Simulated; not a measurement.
Coherent X-ray form factor from a spherical all-electron density. Calculated with a radial shooting solver on a logarithmic mesh with Libxc functionals: Dirac Kohn-Sham, BP86, spin-unpolarised, spherical densities, finite nucleus; Fermi nuclear charge, rms radius of each element as measured or else 0.836 A^(1/3) + 0.57 fm.

| sin(theta)/lambda (1/angstrom) | f0 (electrons) |
|---|---|
| 0.05 | 91.696 |
| 0.1 | 88.350 |
| 0.15 | 83.990 |
| 0.2 | 79.324 |
| 0.25 | 74.718 |
| 0.3 | 70.377 |
| 0.4 | 62.792 |
| 0.5 | 56.561 |
| 0.6 | 51.320 |
| 0.8 | 42.884 |
| 1 | 36.454 |
| 1.25 | 30.238 |
| 1.5 | 25.274 |
| 2 | 18.341 |

The species is in the configuration that NIST lists as its ground one. Which atom or ion scatters so?

Answer. The plutonium ion Pu+, [Rn] 5f6 7s1. Extrapolating in s^2 from the first two rows gives f0(0) = 92.8, near the electron count 93; among species with that count, the fall with angle is slower the higher Z, and the table is that of Z = 94; from so few rows the species is fixed only to a neighbour or two.

The run behind this took 0.29 s of wall time on one thread (processor not recorded).
